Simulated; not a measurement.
Cm I, 96 electrons, occupied as [Rn] 5f7 6d1 7s2. All-electron calculation, scalar-relativistic Kohn-Sham, PBE, spin-unpolarised, spherical densities, finite nucleus; Fermi nuclear charge, rms radius 5.8153 fm. Program: a radial shooting solver on a logarithmic mesh with Libxc functionals.

Normalised radial functions P(r) = r R(r), r in bohr:

r	5f
0.000616	0.0000
0.0008483	0.0000
0.001168	0.0000
0.001609	0.0000
0.002216	0.0000
0.003051	0.0000
0.004202	0.0000
0.005787	0.0000
0.007969	0.0001
0.01097	0.0002
0.01511	0.0007
0.02081	0.0022
0.02866	0.0065
0.03947	0.0180
0.05436	0.0462
0.07485	0.1069
0.1023	0.2132
0.1408	0.3635
0.1939	0.4861
0.2671	0.4435
0.3678	0.1262
0.5065	-0.3925
0.6975	-0.8400
0.9606	-0.9682
1.323	-0.7955
1.822	-0.5080
2.509	-0.2607
3.455	-0.1095
4.758	-0.0365
6.552	-0.0087
9.023	-0.0013
12.43	-0.0001

5f: eigenvalue -6.824 eV, 1 radial node at r = 0.400 bohr, <r> = 1.23 bohr, 90 % of the charge inside 1.98 bohr.

Time and hardware: the run behind this needed 0.16 s (wall time) on one thread (processor not recorded).
